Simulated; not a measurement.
Series GaX3: PBE-D4/def2-TZVP single points on relaxed structures, gas phase. Core potentials for I, no spin–orbit coupling. Binding counts from free atoms in the multiplicity of their measured ground term, without zero-point energy. The structures are stationary points that may keep the symmetry of their start.

```
            species  atoms    state             geometry  HOMO (eV)  LUMO (eV)  gap (eV)  binding per atom (eV)  point group (within 0.1 Å)
              GaBr3      4  singlet      PBE-D4/def2-SVP      -7.41      -3.28      4.13                   2.55                         D3h
               GaF3      4  singlet     PBE-D4/def2-TZVP      -9.63      -3.58      6.05                   3.73                         D3h
               GaH3      4  singlet  r2SCAN-D4/def2-TZVP      -7.35      -2.65      4.70                   2.06                         D3h
               GaI3      4  singlet   r2SCAN-D4/def2-SVP      -6.64      -3.33      3.32                   2.16                         D3h
              GaCl3      4  singlet     PBE0-D4/def2-SVP      -8.01      -2.98      5.04                   2.89                         D3h
   Ga(OH)3 (GaO3H3)      7  singlet      PBE-D4/def2-SVP      -7.21      -2.01      5.20                   3.74                         C3h
  Ga(NH2)3 (GaN3H6)     10  singlet     PBE0-D4/def2-SVP      -5.21      -0.64      4.57                   3.42                         C3v
     GaMe3 (C3H9Ga)     13  singlet   r2SCAN-D4/def2-SVP      -6.22      -1.32      4.91                   3.71                           –
Ga(OMe)3 (C3H9GaO3)     16  singlet      PBE-D4/def2-SVP      -6.25      -1.84      4.41                   3.96                           –
```

The gap (eV) runs from 3.32 (GaI3) to 6.05 (GaF3).

Timing: 34 of the runs behind this (inputs of 4 to 16 atoms) took 0.3 to 8 s of wall time each (median 2.8 s), on 2 to 4 threads of various AMD EPYC, Arm Neoverse and Intel Xeon processors. Among them: r2SCAN-D4/def2-TZVP relaxation (4 atoms), 1.4 s on 4 threads; r2SCAN-D4/def2-SVP relaxation (2 runs, 4 to 13 atoms), 6 to 6.5 s each on 2 to 4 threads. This isn't a like-for-like benchmark. The hosts were shared with other jobs. The program was a development build.
